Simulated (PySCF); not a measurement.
Finite-field polarisability of Cr (chromium, neutral)

[Ar] 3d5 4s1, high-spin 7S determinant. All numbers are calculated (PySCF 2.14, the non-relativistic Hamiltonian (point nucleus), in dyall-av2z (16s12p7d2f, 101 functions)). Frozen: [Ar]. Energy changes in a uniform field (μhartree):

```json
{"axis": "x", "F (au)": "0.0013", "HF": "-94.820", "MP2": "-77.254", "CCSD": "-81.032", "CCSD(T)": "-80.698"}
{"axis": "x", "F (au)": "0.0026", "HF": "-379.374", "MP2": "-309.111", "CCSD": "-324.199", "CCSD(T)": "-322.856"}
```

Q: Derive α along x at CCSD(T) from the two fields.

A: With ΔE = −αF²/2 − γF⁴/24, α = −(16 ΔE(F) − ΔE(2F))/(6F²) = 95.49 bohr³.

Q: And the mean polarisability at each level?

A: HF 112.2, MP2 91.42, CCSD 95.89, CCSD(T) 95.49 bohr³. Reference: 83 ± 12 bohr³ (recommended; Schwerdtfeger and Nagle, table of static dipole polarizabilities (2023 update)).

A double-zeta set is small for polarisabilities.

Cost: the PySCF run behind this took 52 s (wall time) on one thread of Arm Neoverse V1. The host was shared with other jobs, which can slow a run. Work shared with other runs, such as the integrals, isn't counted.
